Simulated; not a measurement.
Minus the highest occupied eigenvalue as an estimate of the ionisation energy, Rb20+ to Rb36+. The LB94 potential has the -1/r tail that LDA and GGA lack but no energy functional. Method: Dirac Kohn-Sham, LB94 model potential, spin-unpolarised, spherical densities, finite nucleus; open shells fill j = l - 1/2 first; Fermi nuclear charge, rms radius 4.2036 fm; computed with a radial shooting solver on a logarithmic mesh with Libxc functionals.

species  configuration   HOMO  -e(HOMO) (eV)  <r> (bohr)  IE, NIST (eV)       kind
Rb20+     [Ne] 3s2 3p5  3p3/2         904.78       0.445            905  semi-emp.
Rb21+     [Ne] 3s2 3p4  3p3/2         956.76       0.440            959  semi-emp.
Rb22+     [Ne] 3s2 3p3  3p3/2         1009.6       0.435           1024  semi-emp.
Rb23+     [Ne] 3s2 3p2  3p1/2         1077.8       0.423           1080  semi-emp.
Rb24+     [Ne] 3s2 3p1  3p1/2         1133.1       0.418           1125  semi-emp.
Rb25+         [Ne] 3s2  3s1/2         1245.4       0.430           1243  semi-emp.
Rb26+         [Ne] 3s1  3s1/2         1300.0       0.425         1294.6  semi-emp.
Rb27+             [Ne]  2p3/2         3108.1       0.153           3133  semi-emp.
Rb28+     [He] 2s2 2p5  2p3/2         3259.9       0.151           3281  semi-emp.
Rb29+     [He] 2s2 2p4  2p3/2         3414.2       0.149           3443  semi-emp.
Rb30+     [He] 2s2 2p3  2p3/2         3570.8       0.147           3600  semi-emp.
Rb31+     [He] 2s2 2p2  2p1/2         3801.4       0.142           3815  semi-emp.
Rb32+     [He] 2s2 2p1  2p1/2         3965.6       0.140           3988  semi-emp.
Rb33+         [He] 2s2  2s1/2         4205.4       0.165           4214  semi-emp.
Rb34+         [He] 2s1  2s1/2         4344.1       0.163         4356.9     theory
Rb35+             [He]  1s1/2        18252.9      0.0400        18305.9     theory
Rb36+              1s1  1s1/2        18815.9      0.0396        18965.5     theory

Reference values: NIST Atomic Spectra Database (exp. = measured, semi-emp. = semi-empirical, theory = theoretical value adopted there). Spin polarisation and multiplet splitting are left out.

Beside tabulated values, note that spin-unpolarised runs miss the spin-polarisation part of the exchange energy of open shells.

Run times: 17 timed runs behind this took 0.02 to 0.09 s of wall time each (median 0.06 s), on one thread (processor not recorded).
